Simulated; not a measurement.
Cost and result up the ladder for cis-MoO2(S2COMe)2 (C₄H₆MoO₄S₄) (19 atoms). Charge 0, multiplicity 1. Geometry: PBE-D4/def2-SVP.

```csv
atom,x (Å),y (Å),z (Å)
Mo1,0.675,-1.797,0.887
O2,1.637,-3.121,0.424
O3,-0.146,-2.217,2.321
S4,1.018,-0.614,-1.546
C5,-0.571,-1.127,-1.781
O6,-1.162,-0.909,-2.947
C7,-2.507,-1.368,-3.157
S8,-1.405,-1.915,-0.471
H9,-2.753,-1.110,-4.202
H10,-2.570,-2.466,-3.007
H11,-3.205,-0.861,-2.461
S12,2.597,-0.392,1.534
C13,1.542,0.979,1.703
O14,2.136,2.086,2.129
C15,1.343,3.274,2.283
S16,-0.093,0.837,1.316
H17,2.040,4.053,2.638
H18,0.890,3.564,1.313
H19,0.534,3.103,3.023
```

The program on 2 threads of AMD EPYC 7R13 on a shared host and a share (18 GiB) of an NVIDIA H100 80GB HBM3. Times are rough, and most runs start from the orbitals of an earlier one. No level here is sound enough to serve as a yardstick. Binding counts from free atoms at the same level (Mo septet, O triplet, S triplet, C triplet, H doublet; other spins of the atoms weren't run), without zero-point energy or a counterpoise term.

In the def2 sets Mo takes a core potential; there is no spin–orbit coupling. Single mean-field runs in def2-TZVP are fitted with def2-universal-jkfit.

Run but left out: HF/STO-3G (restricted singlet, unstable in another Hartree–Fock run and untested here); MP2/def2-TZVP, CCSD(T)/def2-SVP (restricted singlet, unstable towards broken spin symmetry).

```tsv
level	functions	binding energy per atom (eV)	remarks
r2SCAN-D4/def2-TZVP	472	4.29	restricted SCF unstable in HF
PBE0-D4/def2-SVP	245	4.28	restricted SCF unstable in HF
PBE-D4/def2-TZVP (with forces)	472	4.49	–
r2SCAN0-D4/def2-TZVP	472	4.08	restricted SCF unstable in HF
LDA (SPW92)/def2-TZVP	472	5.15	restricted SCF unstable in HF
PBE-D4/def2-SVP	245	4.55	restricted SCF unstable in HF
B97M-V/def2-TZVP	472	4.26	restricted SCF unstable in HF
PBE0-D4/def2-TZVP (with forces)	472	4.24	restricted SCF unstable in HF
```

Estimate how long each takes.

PBE0-D4/def2-TZVP (with forces) 4.6 s; PBE-D4/def2-TZVP (with forces) 4.9 s; r2SCAN0-D4/def2-TZVP 5.5 s; r2SCAN-D4/def2-TZVP 5.5 s; LDA (SPW92)/def2-TZVP 7 s; B97M-V/def2-TZVP 7 s; PBE0-D4/def2-SVP 8 s; PBE-D4/def2-SVP 8.5 s. On shared hardware such times vary by a factor of up to 3.
